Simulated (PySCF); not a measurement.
C₂H, charge +1, singlet, geometry from GFN2-xTB (a state made from the parent by changing its charge). Base run: DF-B3LYP/def2-SVP run with PySCF.

Here is a job for PySCF.
```python
from pyscf import gto, scf, dft

mol = gto.M(
    atom='''
C    -0.00000000   -0.00000000   -0.71786075
C     0.00000000    0.00000000    0.45571621
H     0.00000000    0.00000000    1.57286727
''',
    basis='def2-svp',
    charge=1,
    verbose=5,
)

mf = dft.RKS(mol)
mf.xc = 'b3lyp'
mf = mf.density_fit(auxbasis='def2-universal-jkfit')
mf.kernel()
mf.analyze()
```

The base run was repeated with changes; each row names its change, and settings that it needs were set with it.

```json
[
 {"change": "base", "basis functions": "33", "E (Eh)": "-76.01597", "HOMO (eV)": "-18.24", "HOMO-LUMO gap (eV)": "0.63"},
 {"change": "basis = STO-3G", "basis functions": "11", "E (Eh)": "-75.14027", "HOMO (eV)": "-18.24", "HOMO-LUMO gap (eV)": "0.82"},
 {"change": "basis = 6-31G", "basis functions": "20", "E (Eh)": "-76.05781", "HOMO (eV)": "-18.24", "HOMO-LUMO gap (eV)": "0.66"},
 {"change": "basis = def2-SV(P)", "basis functions": "30", "E (Eh)": "-76.01280", "HOMO (eV)": "-18.24", "HOMO-LUMO gap (eV)": "0.62"},
 {"change": "basis = 6-31G*", "basis functions": "30", "E (Eh)": "-76.07281", "HOMO (eV)": "-18.09", "HOMO-LUMO gap (eV)": "0.54"},
 {"change": "basis = pc-1", "basis functions": "33", "E (Eh)": "-76.06009", "HOMO (eV)": "-18.24", "HOMO-LUMO gap (eV)": "0.57"},
 {"change": "basis = 6-311G**", "basis functions": "42", "E (Eh)": "-76.09412", "HOMO (eV)": "-18.20", "HOMO-LUMO gap (eV)": "0.56"},
 {"change": "basis = def2-SVPD", "basis functions": "48", "E (Eh)": "-76.01801", "HOMO (eV)": "-18.23", "HOMO-LUMO gap (eV)": "0.63"},
 {"change": "basis = 6-311++G**", "basis functions": "51", "E (Eh)": "-76.09447", "HOMO (eV)": "-18.18", "HOMO-LUMO gap (eV)": "0.56"},
 {"change": "basis = aug-pcseg-1", "basis functions": "55", "E (Eh)": "-76.06049", "HOMO (eV)": "-18.19", "HOMO-LUMO gap (eV)": "0.57"},
 {"change": "basis = 6-311+G(2d,p)", "basis functions": "60", "E (Eh)": "-76.09660", "HOMO (eV)": "-18.18", "HOMO-LUMO gap (eV)": "0.55"},
 {"change": "basis = cc-pVTZ", "basis functions": "74", "E (Eh)": "-76.10250", "HOMO (eV)": "-18.18", "HOMO-LUMO gap (eV)": "0.57"},
 {"change": "basis = def2-TZVPD", "basis functions": "83", "E (Eh)": "-76.10404", "HOMO (eV)": "-18.17", "HOMO-LUMO gap (eV)": "0.57"}
]
```

Totals compare only among sets that treat the same electrons; sets with core potentials leave the core out.
